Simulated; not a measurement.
Polarisabilities and homonuclear dispersion coefficients (atomic units). Level of theory: scalar-relativistic Kohn-Sham, LB94 model potential, spin-unpolarised, spherical densities, finite nucleus; Fermi nuclear charge, rms radius of each element as measured or else 0.836 A^(1/3) + 0.57 fm (a radial shooting solver on a logarithmic mesh with Libxc functionals). Response by self-consistent Sternheimer equations with the Hartree and adiabatic LDA kernel, the relativistic mass of each level held fixed and spin-orbit coupling left out. "Uncoupled" leaves out the induced potential. Quadrupole and octupole values are given only where no p, d or f shell is open.

species  configuration  alpha1 (bohr^3)  alpha1, uncoupled  alpha2 (bohr^5)  alpha3 (bohr^7)       C6       C8  recommended alpha1
Ne                [Ne]            2.594              2.986            7.248            40.87    6.110    85.23    2.6611 +/- 3e-05
Mg2+              [Ne]           0.4977             0.5650           0.5719            1.158   0.6003    3.538                   -
Al3+              [Ne]           0.2786             0.3139           0.2357           0.3388   0.2601    1.135                   -
Si4+              [Ne]           0.1699             0.1901           0.1108           0.1195   0.1267   0.4275                   -
P5+               [Ne]           0.1102             0.1224          0.05719          0.04813  0.06727   0.1811                   -
S6+               [Ne]          0.07483            0.08267          0.03171          0.02144  0.03815  0.08398                   -
Cl7+              [Ne]          0.05275            0.05796          0.01861          0.01034  0.02281  0.04185                   -
Ar8+              [Ne]          0.03831            0.04189          0.01143         0.005314  0.01424  0.02211                   -

Recommended values: Schwerdtfeger and Nagle, table of static dipole polarisabilities (2023 update), measured or computed.

Cost: 8 timed runs behind this took 0.18 to 0.21 s of wall time each (median 0.19 s), on one thread (processor not recorded).
